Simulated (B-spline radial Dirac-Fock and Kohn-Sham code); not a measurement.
In the model described below, an N1 (4s) vacancy in thorium as Th⁷⁺, configuration [Xe] 4f14 5d10 6s2 6p3, lives for 0.068 fs, which corresponds to a natural width of 9.69 eV. Out of 1000 such holes, about 0.55 decay by emitting a photon, 960 by a Coster-Kronig transition that moves the hole within the N shell, and the rest by ordinary Auger emission. The strongest X-ray line is N1-N3 at 362.7 eV, with 48 % of the radiative rate. The strongest electron group is N1-N3O5 near 162 eV, with 11 % of the non-radiative rate. The Coster-Kronig yields by final subshell (the deeper hole where both stay in the shell) are N2 0.046, N3 0.445, N4 0.091, N5 0.124, N6 0.131, N7 0.122. Independent-particle models tend to overestimate Coster-Kronig rates.

Model: independent-particle rates on relativistic LDA orbitals of the hole state (multipoles up to L = 3, Coulomb Auger matrix elements, transition energies from Dirac-Fock). Program: an atomic code on a B-spline grid.

Values without a named source are computed, but for edge energies of neutral atoms, which are taken from tables.
